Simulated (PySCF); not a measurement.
# A survey of $^{17}$O NMR shifts

Theoretical values (PySCF 2.14): GIAO PBE0/pcSseg-1 shieldings, geometry: GFN2-xTB. Gas phase, one averaged value for each set of equivalent atoms, no relativistic terms, one conformer.

Shieldings were converted by a linear fit to measured shifts: $^{17}$O: δ = 266.70 − 0.911σ (rms 10.7 ppm, 155 shifts, 12.2 ppm with the 3 outliers that the fit left out vs liquid water, solution or neat liquid). A few per cent of atoms miss by over 2 rms, more outside the fitted compound classes.

Give the $^{17}$O shifts of `CC(C)S(=O)(=O)O`, `C=CSC[S@@](C)=O`, `O=COC1=CC(=O)[SiH2]1`, `O=COC1=C[SiH2]C1=O`, `CC#C[Si@@H](O[SiH3])[Si@@H](C)P`, `C=C[C@H]1CC=CS(=O)(=O)C1`, `[SiH3]OCC1CCCC1`.

Results:


| compound | environment | δ (ppm) |
| --- | --- | --- |
| [CH3:1][CH:2]([CH3:3])[S:4](=[O:5])(=[O:6])[OH:7] | O5/6: S=O oxygen (×2) | 157.4 |
| [CH3:1][CH:2]([CH3:3])[S:4](=[O:5])(=[O:6])[OH:7] | O7: oxygen bonded to S, H | 139.3 |
| C=CSC[S@@](C)=O | S=O oxygen | 25.0 |
| [O:1]=[CH:2][O:3][C:4]1=[CH:5][C:6](=[O:7])[SiH2:8]1 | O7: carbonyl oxygen | 642.0 |
| [O:1]=[CH:2][O:3][C:4]1=[CH:5][C:6](=[O:7])[SiH2:8]1 | O1: ester carbonyl oxygen | 357.8 |
| [O:1]=[CH:2][O:3][C:4]1=[CH:5][C:6](=[O:7])[SiH2:8]1 | O3: ester alkoxy oxygen | 216.6 |
| [O:1]=[CH:2][O:3][C:4]1=[CH:5][SiH2:6][C:7]1=[O:8] | O8: carbonyl oxygen | 646.9 |
| [O:1]=[CH:2][O:3][C:4]1=[CH:5][SiH2:6][C:7]1=[O:8] | O1: ester carbonyl oxygen | 388.4 |
| [O:1]=[CH:2][O:3][C:4]1=[CH:5][SiH2:6][C:7]1=[O:8] | O3: ester alkoxy oxygen | 200.6 |
| CC#C[Si@@H](O[SiH3])[Si@@H](C)P | oxygen bonded to 2 Si | -28.1 |
| [CH2:1]=[CH:2][C@H:3]1[CH2:4][CH:5]=[CH:6][S:7](=[O:8])(=[O:9])[CH2:10]1 | O9: S=O oxygen | 166.6 |
| [CH2:1]=[CH:2][C@H:3]1[CH2:4][CH:5]=[CH:6][S:7](=[O:8])(=[O:9])[CH2:10]1 | O8: S=O oxygen | 146.9 |
| [SiH3]OCC1CCCC1 | oxygen bonded to C, Si | -37.5 |

Timing: 7 timed runs behind this (PBE0/pcSseg-1 NMR shielding; inputs of 12 to 22 atoms) took 16 s to 1.9 min of wall time each (median 66 s), on one thread of various Arm Neoverse and Intel Xeon processors (where recorded). Some hosts were shared with other jobs.
